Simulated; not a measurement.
Radius at which the density falls to 0.001 e/bohr^3 (bohr) across the periodic table, ions of charge +2 in their NIST ground configurations, period by period with the f blocks last; some elements are not shown. Calculated with a radial shooting solver on a logarithmic mesh with Libxc functionals: scalar-relativistic Kohn-Sham, r2SCAN, spin-polarised, spherical densities, finite nucleus; open shells are filled with parallel spins first (spin-orbit coupling, left out, can overturn this in heavy ions); meta-GGA in the generalised Kohn-Sham scheme; Fermi nuclear charge, rms radius of each element as measured or else 0.836 A^(1/3) + 0.57 fm.

Be 1.46  B 2.85  C 2.79  N 2.67  O 2.55  F 2.43  Ne 2.36
Mg 2.19  Al 3.37  Si 3.44  P 3.45  S 3.37  Cl 3.26  Ar 3.17
K 3.07  Ca 2.97  Sc 3.09  Ti 3.12  V 3.11  Cr 3.07  Mn 3.02  Fe 3.01  Co 2.98  Ni 2.95  Cu 2.90  Zn 2.86  Ga 3.29  Ge 3.41  As 3.55  Se 3.56  Br 3.50  Kr 3.46
Rb 3.39  Sr 3.32  Zr 3.62  Nb 3.60  Mo 3.55  Tc 3.48  Ru 3.45  Rh 3.39  Pd 3.33  Ag 3.27  Cd 3.21  In 3.55  Sn 3.69  Sb 3.87  Te 3.91  I 3.88  Xe 3.85
Cs 3.79  Ba 3.73  Lu 4.07  Hf 3.68  Ta 3.71  W 3.69  Re 3.64  Os 3.62  Ir 3.58  Pt 3.53  Au 3.48  Hg 3.42  Tl 3.59  Pb 3.67  Bi 3.91  Po 4.00  At 4.00  Rn 3.99
Fr 3.96  Ra 3.90  Lr 4.04  Rf 4.27  Db 4.08  Sg 4.04  Bh 3.98  Hs 3.92
La 3.91  Ce 3.66  Pr 3.62  Nd 3.57  Pm 3.53  Sm 3.49  Eu 3.46  Gd 3.66  Tb 3.40  Dy 3.38  Ho 3.35  Er 3.32  Tm 3.29  Yb 3.27
Ac 4.56  Th 4.12  Pa 4.07  U 3.81  Np 3.76  Pu 3.70  Am 3.65  Cm 3.62  Bk 3.59  Cf 3.55  Es 3.51  Fm 3.47  Md 3.44  No 3.40

Time and hardware: 103 timed runs behind this took 0.08 to 4 s of wall time each (median 0.23 s), on one thread (processor not recorded).
